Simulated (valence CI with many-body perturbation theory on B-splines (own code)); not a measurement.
**Cn81+: electric-dipole lines**

Method: configuration interaction combined with many-body perturbation theory (CI+MBPT): three valence electrons over a frozen Dirac-Fock core [Ar] 3d10, radial functions for each j: 11 s, 11 p, 9 d, 7 f, 5 g, 2 h, 1 i, with the one-electron correlation potential Σ1, the two-electron term Σ2, the three-electron term Σ3, Breit, model QED; selected CI, second order for the rest (own B-spline code, finite nucleus).

No measured spectrum was set against this ion. As an estimate, large intervals hold to a few tenths of a per cent, small ones and those within an open d or f shell to about a per cent. The start configuration was taken from a lighter ion of the sequence.

Lines 1 to 50 of 269 in falling wavelength, among levels below 2837.0 eV, chosen from the strongest by gf and those to the six lowest levels. Wavelengths and rates use the calculated energies. Electric multipoles are in the length gauge, E1 and E2 with the static RPA response of the core. Weak lines are less certain than strong ones. Lines between different terms over intervals too small for the method are left out, as are lines whose strength nearly cancels. The highest levels of a list are the least certain.

Levels are named by their leading jj configuration (3d3/2^4 stands for four electrons in 3d with j = 3/2), which in mixed levels can hold well under half, so a name can repeat and another be missing. Letters in brackets count levels of one name in rising energy.

| λ vac (Å) | Upper | Lower | A (s⁻¹) | log gf | Branch % |
| --- | --- | --- | --- | --- | --- |
| 68.62 | (4p1/2 4p3/2 4d3/2) J=7/2 | (4s 4p3/2 4d3/2) J=5/2 [b] | 2.39e+10 | -0.87 | 0.1 |
| 67.40 | (4s 4p1/2 4p3/2) J=3/2 [a] | (4s^2 4p3/2) J=3/2 | 8.11e+09 | -1.66 | 1.8 |
| 67.33 | (4s 4p1/2 4d3/2) J=5/2 | (4s^2 4d3/2) J=3/2 | 4.22e+10 | -0.76 | 29.8 |
| 64.95 | (4p1/2 4p3/2 4d5/2) J=9/2 | (4s 4p3/2 4d5/2) J=7/2 [b] | 2.16e+10 | -0.87 | 0.1 |
| 63.40 | (4p1/2 4p3/2 4d5/2) J=7/2 [b] | (4s 4p3/2 4d5/2) J=5/2 [b] | 4.18e+10 | -0.70 | 0.2 |
| 63.32 | (4p1/2^2 4d3/2) J=3/2 | (4s 4p1/2 4d3/2) J=3/2 [b] | 3.89e+10 | -1.03 | 9.1 |
| 63.27 | (4p1/2 4p3/2^2) J=5/2 | (4s 4p3/2^2) J=3/2 | 3.67e+10 | -0.88 | 0.1 |
| 62.92 | (4s 4p1/2 4f5/2) J=7/2 | (4s^2 4f5/2) J=5/2 | 6.31e+10 | -0.52 | 4.1 |
| 62.30 | (4s 4p1/2 4d5/2) J=7/2 | (4s^2 4d5/2) J=5/2 | 5.77e+10 | -0.57 | 2.9 |
| 61.93 | (4s 4p1/2 4p3/2) J=5/2 | (4s^2 4p3/2) J=3/2 | 5.23e+10 | -0.74 | 97.5 |
| 61.81 | (4s 4p1/2 4f7/2) J=9/2 | (4s^2 4f7/2) J=7/2 | 7.83e+10 | -0.35 | 11.8 |
| 61.71 | (4p1/2^2 4d3/2) J=3/2 | (4s 4p1/2 4d3/2) J=1/2 | 3.66e+10 | -1.08 | 8.6 |
| 60.97 | (4p1/2 4p3/2 4d3/2) J=5/2 [a] | (4s 4p3/2 4d3/2) J=5/2 [a] | 3.74e+10 | -0.90 | 0.2 |
| 60.64 | (4p1/2 4p3/2 4d5/2) J=9/2 | (4s 4p3/2 4d5/2) J=7/2 [a] | 2.50e+10 | -0.86 | 0.2 |
| 60.54 | (4p1/2 4p3/2 4d3/2) J=5/2 [a] | (4s 4p3/2 4d3/2) J=3/2 [a] | 2.57e+10 | -1.07 | 0.1 |
| 60.49 | (4s 4p1/2 4f7/2) J=7/2 [b] | (4s^2 4f7/2) J=7/2 | 5.97e+10 | -0.58 | 7.7 |
| 60.40 | (4p1/2 4p3/2 4d3/2) J=5/2 [b] | (4s 4p3/2 4d3/2) J=5/2 [b] | 2.66e+10 | -1.06 | 0.0 |
| 60.36 | (4s 4p1/2 4f5/2) J=5/2 [b] | (4s^2 4f5/2) J=5/2 | 5.85e+10 | -0.72 | 3.7 |
| 60.18 | (4s 4p1/2 4f5/2) J=3/2 | (4s^2 4f5/2) J=5/2 | 7.35e+10 | -0.80 | 3.8 |
| 59.76 | (4s 4p1/2 4d3/2) J=1/2 | (4s^2 4d3/2) J=3/2 | 7.41e+10 | -1.10 | 0.2 |
| 59.65 | (4s 4p1/2 4f7/2) J=5/2 | (4s^2 4f7/2) J=7/2 | 7.41e+10 | -0.63 | 7.5 |
| 59.51 | (4p1/2 4p3/2 4d3/2) J=7/2 | (4s 4p3/2 4d3/2) J=7/2 | 4.76e+10 | -0.69 | 0.2 |
| 59.29 | (4s 4p1/2 4d5/2) J=5/2 [b] | (4s^2 4d5/2) J=5/2 | 5.91e+10 | -0.73 | 2.7 |
| 59.27 | (4p1/2 4p3/2 4d3/2) J=3/2 [a] | (4s 4p3/2 4d3/2) J=3/2 [a] | 4.29e+10 | -1.04 | 0.2 |
| 59.05 | (4p1/2^2 4p3/2) J=3/2 | (4s 4p1/2 4p3/2) J=3/2 [b] | 5.64e+10 | -0.93 | 0.4 |
| 58.99 | (4p1/2 4p3/2 4d5/2) J=5/2 [a] | (4s 4p3/2 4d5/2) J=3/2 [a] | 5.21e+10 | -0.79 | 0.2 |
| 58.83 | (4s 4p1/2^2) J=1/2 | (4s^2 4p1/2) J=1/2 | 1.21e+11 | -0.90 | 100.0 |
| 58.59 | (4s 4p1/2 4d5/2) J=3/2 | (4s^2 4d5/2) J=5/2 | 7.61e+10 | -0.81 | 2.2 |
| 58.40 | (4p1/2^2 4d5/2) J=5/2 | (4s 4p1/2 4d5/2) J=3/2 | 5.79e+10 | -0.75 | 2.6 |
| 58.32 | (4s 4p1/2 4d3/2) J=3/2 [b] | (4s^2 4d3/2) J=3/2 | 5.26e+10 | -0.97 | 0.1 |
| 57.83 | (4p1/2^2 4f5/2) J=5/2 | (4s 4p1/2 4f5/2) J=3/2 | 7.28e+10 | -0.66 | 3.7 |
| 57.73 | (4p1/2^2 4d5/2) J=5/2 | (4s 4p1/2 4d5/2) J=5/2 [b] | 7.36e+10 | -0.66 | 3.3 |
| 57.71 | (4p1/2 4p3/2 4d5/2) J=5/2 [b] | (4s 4p3/2 4d5/2) J=7/2 [b] | 4.10e+10 | -0.91 | 0.2 |
| 57.66 | (4p1/2^2 4f5/2) J=5/2 | (4s 4p1/2 4f5/2) J=5/2 [b] | 8.54e+10 | -0.59 | 4.3 |
| 57.59 | (4p1/2 4p3/2 4d3/2) J=7/2 | (4s 4p3/2 4d3/2) J=5/2 [a] | 1.89e+10 | -1.12 | 0.1 |
| 57.49 | (4p1/2 4p3/2^2) J=1/2 | (4s 4p3/2^2) J=1/2 | 1.17e+11 | -0.93 | 0.3 |
| 57.44 | (4p1/2 4p3/2 4d5/2) J=7/2 [b] | (4s 4p3/2 4d5/2) J=7/2 [b] | 1.99e+10 | -1.10 | 0.1 |
| 57.26 | (4p1/2^2 4f7/2) J=7/2 | (4s 4p1/2 4f7/2) J=5/2 | 1.03e+11 | -0.39 | 10.9 |
| 56.54 | (4p1/2 4p3/2 4d5/2) J=3/2 | (4s 4p3/2 4d5/2) J=5/2 [a] | 1.06e+11 | -0.69 | 0.5 |
| 56.51 | (4p1/2^2 4f7/2) J=7/2 | (4s 4p1/2 4f7/2) J=7/2 [b] | 1.00e+11 | -0.42 | 10.6 |
| 56.44 | (4s 4p1/2 4p3/2) J=3/2 [b] | (4s^2 4p3/2) J=3/2 | 7.97e+10 | -0.82 | 0.4 |
| 55.97 | (4p1/2 4p3/2 4d5/2) J=5/2 [a] | (4s 4p3/2 4d5/2) J=5/2 [a] | 6.16e+10 | -0.76 | 0.3 |
| 55.64 | (4s 4p1/2 4p3/2) J=1/2 | (4s^2 4p3/2) J=3/2 | 8.58e+10 | -1.10 | 0.2 |
| 55.50 | (4p1/2^2 4f5/2) J=5/2 | (4s 4p1/2 4f5/2) J=7/2 | 1.55e+11 | -0.37 | 7.8 |
| 55.41 | (4p1/2^2 4f7/2) J=7/2 | (4s 4p1/2 4f7/2) J=9/2 | 1.47e+11 | -0.27 | 15.5 |
| 55.29 | (4p1/2^2 4d3/2) J=3/2 | (4s 4p1/2 4d3/2) J=5/2 | 1.66e+11 | -0.52 | 38.8 |
| 55.13 | (4p1/2^2 4d5/2) J=5/2 | (4s 4p1/2 4d5/2) J=7/2 | 1.50e+11 | -0.39 | 6.7 |
| 54.52 | (4p1/2 4p3/2 4d5/2) J=7/2 [a] | (4s 4p3/2 4d5/2) J=9/2 | 1.20e+11 | -0.37 | 0.5 |
| 54.35 | (4p1/2 4p3/2^2) J=3/2 | (4s 4p3/2^2) J=5/2 | 1.29e+11 | -0.64 | 0.3 |
| 54.28 | (4p1/2 4p3/2 4d5/2) J=5/2 [b] | (4s 4p3/2 4d5/2) J=7/2 [a] | 7.37e+10 | -0.71 | 0.3 |

Task: How does gf follow from A for the line at 55.13 Å?

Result: gf = 1.4992 × (2J+1)_upper × A / σ², with σ = 1813999 cm⁻¹ and 2J+1 = 6: gf = 0.411.

Time and hardware: the run behind this took 3.1 min (wall time) on one thread of Intel Xeon Platinum 8488C (Sapphire Rapids). The host was shared, so the time is rough.
